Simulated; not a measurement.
A set of 12 reactions (ligand exchange), with CCSD(T)/CBS values in kJ/mol:

```tsv
reaction	ΔE
`BC1(O)CC1` + `C[Si](N)(O)F` → `BN[Si](C)(O)F` + `OC1CC1`	-107.0
`BC(=O)CCl` + `C=C=CN` → `BNC=C=C` + `O=CCCl`	-150.5
`O=C[CH2][GeH3]` + `O[AsH2]` → `O[AsH][GeH3]` + `CC=O`	-41.2
`N#CO[SiH3]` + `C#CN` → `C#CN[SiH3]` + `N#CO`	41.2
`OB[SiH2][SiH2]F` + `[NH2][GaH2]` → `OB[NH][GaH2]` + `F[SiH2][SiH3]`	-112.9
`Cl[SiH2]C[SiH2]Cl` + `C[SiH2]N` → `C[SiH2]N[SiH2]Cl` + `C[SiH2]Cl`	-68.9
`B[SiH2]COC` + `BO` → `BO[SiH2]B` + `COC`	-96.8
`C=C[SiH2][SnH3]` + `BN` → `BN[SiH2]C=C` + `[SnH4]`	-13.8
`B[O][AlH][BH2]` + `[OH][Al]([OH])[F]` → `B[O][Al]([OH])[F]` + `[BH2][AlH][OH]`	3.1
`BN([SiH3])[SiH3]` + `CC(O)[SeH]` → `B[Se]C(C)O` + `[SiH3]N[SiH3]`	13.2
`CCN([SiH3])P` + `O[SiH3]` → `[SiH3]OP` + `CCN[SiH3]`	3.4
`CO[SiH2]CF` + HBr → `FC[SiH2]Br` + CH₃OH	-4.0
```

Program: an electronic-structure code. Geometries: PBE0-D4/def2-TZVP. ΔE: electronic, gas phase. CCSD(T)/CBS adds triple-zeta CCSD(T) − MP2 to the extrapolated MP2 energy (def2 sets, frozen cores). This one scheme is used for every species. DFT in def2-TZVPP. B3LYP here is the variant with VWN-RPA as its local correlation; programs differ in this. def2 core potentials past Kr. For As, Br, Ga, Ge, Se, Sn outer-core shells are correlated without core-valence functions, which leaves a few kJ/mol of doubt a bond. Scalar relativity is left out up to krypton. One conformer a species, not always the lowest. Close contacts that the SMILES don't draw, and that count in the energies: Cl···B 2.37 Å in `BC(=O)CCl`; Ga···O 2.21 Å in `OB[NH][GaH2]`.

Question: Give the mean, mean absolute and largest difference (level minus CCSD(T)/CBS, kJ/mol) for: PBE-D4, B3LYP-D4, ωB97M-V, B2PLYP, PBE, r2SCAN, PBE0, SCS-MP2/def2-TZVPP, CCSD/def2-TZVPP, CCSD(T)/def2-TZVPP, MP2/def2-QZVPP, SCS-MP2/def2-QZVPP, HF/CBS(def2), CCSD/CBS(def2). (An estimate is asked.)

Answer: Computed: 
| level | mean | mean absolute | largest |
| --- | --- | --- | --- |
| PBE-D4 | 4.7 | 9.1 | 18.2 |
| B3LYP-D4 | -1.0 | 3.4 | -8.1 |
| ωB97M-V | -0.2 | 2.7 | -6.5 |
| B2PLYP | -2.2 | 3.6 | -8.0 |
| PBE | 3.7 | 9.3 | 18.0 |
| r2SCAN | 0.5 | 3.4 | 9.5 |
| PBE0 | 0.9 | 5.5 | 7.9 |
| SCS-MP2/def2-TZVPP | -2.5 | 4.8 | -11.6 |
| CCSD/def2-TZVPP | -2.2 | 4.2 | -10.1 |
| CCSD(T)/def2-TZVPP | -0.5 | 2.3 | -6.5 |
| MP2/def2-QZVPP | -0.4 | 2.5 | -7.9 |
| SCS-MP2/def2-QZVPP | -2.2 | 4.0 | -8.7 |
| HF/CBS(def2) | -11.3 | 15.7 | -37.3 |
| CCSD/CBS(def2) | -1.7 | 2.3 | -7.1 |

The largest T1 diagnostic in the set is 0.015, for `BC(=O)CCl` (customary mark 0.02).

CCSD(T)/CBS is a level of theory with its own doubt, and the functionals carry their triple-zeta basis error, so these figures describe this set and don't rank the functionals.

Wall times of runs on species here (2 to 15 atoms): PBE-D4/def2-TZVPP single point (48 runs), 0.4 to 12 s each on 2 to 4 threads, plus one NVIDIA H100 GPU for 2 of the runs; B97M-V/def2-TZVPP single point (38 runs), 1 to 21 s each on 2 to 4 threads; CCSD(T)/def2-QZVPP single point (9 runs), 3.9 s to 2.9 min each on 2 to 4 threads, plus one NVIDIA H100 GPU for 3 of the runs; PBE0-D4/def2-TZVP vibrational analysis (38 runs), 3.5 s to 5 min each on 2 to 4 threads, plus one NVIDIA H100 GPU for one of the runs. They ran on various AMD EPYC, Arm Neoverse and Intel Xeon processors (where recorded). Some hosts and some GPUs were shared, so the times are rough. The program was a development build.
